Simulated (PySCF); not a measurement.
C4H4BN, SMILES B1(C#C)C=NC1. Heavy atoms are numbered as in [CH:1]#[C:2][B:3]1[CH:4]=[N:5][CH2:6]1. Hydrogens are named by the atom that carries them.

Geometry optimised at B3LYP-D3(BJ)/def2-SVP. This is a generated structure with no PubChem entry under its InChIKey; it may be hypothetical.

The numbers are results of r2SCAN/def2-TZVP (PySCF), not measurements.

Atomic charges (e), one atom of each kind:

| atom | IAO | meta-Löwdin | Mulliken | Löwdin |
|---|---|---|---|---|
| C1 (CH) | -0.17 | -0.15 | -0.16 | -0.03 |
| C2 | -0.13 | -0.10 | -0.05 | 0.00 |
| B3 | 0.20 | 0.11 | -0.03 | -0.49 |
| C4 (CH) | -0.09 | ? | 0.02 | -0.08 |
| N5 | -0.20 | ? | -0.19 | 0.21 |
| C6 (CH2) | -0.29 | ? | -0.12 | -0.16 |
| H on C1 | 0.21 | ? | 0.20 | 0.13 |
| H on C4 | 0.16 | 0.13 | 0.12 | 0.13 |
| H on C6 | 0.17 | 0.14 | 0.12 | 0.14 |

Task: What belongs in the gaps? (An estimate is asked for; the answer gives what the named calculation found.)

Result: 
- C4 (CH), meta-Löwdin: -0.05
- N5, meta-Löwdin: -0.16
- C6 (CH2), meta-Löwdin: -0.22
- H on C1, meta-Löwdin: 0.18

Computed Mayer and Wiberg (Löwdin basis) orders of the bonds:
```
bond   Mayer  Wiberg
-----  -----  ------
C1–C2   2.77    2.83
C2–B3   1.16    1.27
B3–C4   1.07    1.23
C4–N5   1.67    2.04
B3–C6   0.98    1.15
N5–C6   0.88    1.18
```
